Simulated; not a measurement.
A set of 12 reactions (group exchange), with CCSD(T)/CBS values in kJ/mol:

```csv
reaction,ΔE
`FBN([SiH3])[SiH3]` + `C[CH2][AlH2]` → `FBC[CH2][AlH2]` + `[SiH3]N[SiH3]`,119.1
`[SiH3][CH2][AlH][TeH]` + `N[SiH3]` → `N[SiH2][TeH]` + `[AlH2][CH2][SiH3]`,64.6
`F[SiH]1[SiH2][Se]1` + `FC(F)C1(F)OC1(F)F` → `[SiH2]1[SiH2][Se]1` + `FC(F)(F)C1(F)OC1(F)F`,167.0
`C[Se][SiH3]` + `[F][GaH][F]` → `[F][Ga]([F])[SiH3]` + `C[SeH]`,30.1
`O[CH2][GeH2][SiH3]` + `C#C` → `C#[C][GeH2][SiH3]` + CH₃OH,-44.9
`[SiH3]C(Br)Br` + `CF` → `FCC([SiH3])Br` + HBr,-38.4
`[SiH3]OCS` + `CC(C)S` → `CC(C)([SiH3])S` + `OCS`,100.7
`C[Se][SiH3]` + `OBN[SiH3]` → `OB([SiH3])N[SiH3]` + `C[SeH]`,84.0
`[CH3][In]([NH2])[Cl]` + `C#N` → `[CH3][In]([Cl])[C]#N` + NH₃,-22.7
`[OH][Al]([OH])[SiH3]` + `C=C[SiH2][SiH3]` → `C=C[SiH]([SiH3])[SiH3]` + `[OH][AlH][OH]`,0.7
`CS[CH2][SnH3]` + CH₃OH → `OC[CH2][SnH3]` + CH₃SH,-10.6
`B[SiH](B)CF` + HBr → `B[SiH2]CF` + `BBr`,-104.7
```

Program: an electronic-structure code. Geometries: PBE0-D4/def2-TZVP. ΔE: electronic, gas phase. CBS: MP2 limit from def2 TZ/QZ plus the TZ coupled-cluster correction, frozen cores. This one scheme is used for every species. DFT in def2-TZVPP. B3LYP here is the variant with VWN-RPA as its local correlation; programs differ in this. def2 core potentials past Kr. For Br, Ga, Ge, In, Se, Sn, Te outer-core shells are correlated without core-valence functions, which leaves a few kJ/mol of doubt a bond. Scalar relativity is left out up to krypton. One conformer a species, not always the lowest.

(1) Give the mean, mean absolute and largest difference (level minus CCSD(T)/CBS, kJ/mol) for: r2SCAN-D4, PBE0-D4, B3LYP-D4, ωB97M-V, B2PLYP, PBE, PBE0, HF/def2-TZVPP, MP2/def2-TZVPP, SCS-MP2/def2-TZVPP, HF/def2-QZVPP, MP2/def2-QZVPP, SCS-MP2/def2-QZVPP, HF/CBS(def2). (Best estimate.)

The largest T1 diagnostic in the set is 0.015, for `[F][Ga]([F])[SiH3]` (customary mark 0.02).

CCSD(T)/CBS is a level of theory with its own doubt, and the functionals carry their triple-zeta basis error, so these figures describe this set and don't rank the functionals.

## Answers

(1) The program gave:
```csv
level,mean,mean absolute,largest
r2SCAN-D4,-2.0,3.3,-14.0
PBE0-D4,-3.2,4.4,-15.7
B3LYP-D4,-0.3,3.2,5.5
ωB97M-V,-2.1,2.5,-10.5
B2PLYP,0.0,2.8,10.8
PBE,-3.3,6.3,-15.0
PBE0,-3.1,4.4,-14.9
HF/def2-TZVPP,0.7,9.5,31.5
MP2/def2-TZVPP,-0.2,3.4,8.4
SCS-MP2/def2-TZVPP,0.1,3.5,-7.8
HF/def2-QZVPP,1.1,9.3,33.0
MP2/def2-QZVPP,1.1,4.1,9.6
SCS-MP2/def2-QZVPP,1.4,4.1,7.1
HF/CBS(def2),1.2,9.2,33.2
```

Wall times of runs on species here (2 to 15 atoms): PBE0-D4/def2-TZVPP single point (44 runs), 0.3 to 17 s each on 2 to 4 threads, plus one NVIDIA H100 GPU for 4 of the runs; B97M-V/def2-TZVPP single point (32 runs), 0.85 to 28 s each on 2 to 4 threads, plus one NVIDIA H100 GPU for 2 of the runs; CCSD(T)/def2-QZVPP single point (13 runs), 3.6 to 87 s each on 2 to 4 threads, plus one NVIDIA H100 GPU for 2 of the runs; PBE0-D4/def2-TZVP vibrational analysis (32 runs), 3.5 s to 6 min each on 2 to 4 threads, plus one NVIDIA H100 GPU for 3 of the runs. They ran on various AMD EPYC, Arm Neoverse and Intel Xeon processors (where recorded). Some hosts and some GPUs were shared with other jobs. The program was a development build.
